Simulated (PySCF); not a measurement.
Constitutional and geometric isomers with formula C5H10. Isolated molecules, 0 K electronic values unless said otherwise. One relaxed conformer stands for each flexible species; it need not be the lowest. Strings in code marks are SMILES.

The numbers are results of PBE0-D3(BJ)/def2-TZVP (PySCF 2.14.0), not measurements. 

| species | HOMO–LUMO gap (eV) | HOMO (eV) |
|---|---|---|
| `C=C(C)CC` (C–C–C–C torsion 117°) | 7.55 | … |
| `CC1(C)CC1` | … | -7.60 |
| `CC=C(C)C` | 7.46 | -6.60 |
| `C=CCCC` (C–C–C–C torsion -119°, C–C–C–C torsion -178°) | … | -7.34 |
| `C1CCCC1` | 9.83 | -8.69 |
| `C[C@@H]1C[C@H]1C` | 9.14 | -7.61 |

### Question
Complete the blanks.

### Answer

- `C=C(C)CC` (C–C–C–C torsion 117°), HOMO (eV): -7.03
- `CC1(C)CC1`, HOMO–LUMO gap (eV): 8.89
- `C=CCCC` (C–C–C–C torsion -119°, C–C–C–C torsion -178°), HOMO–LUMO gap (eV): 7.77
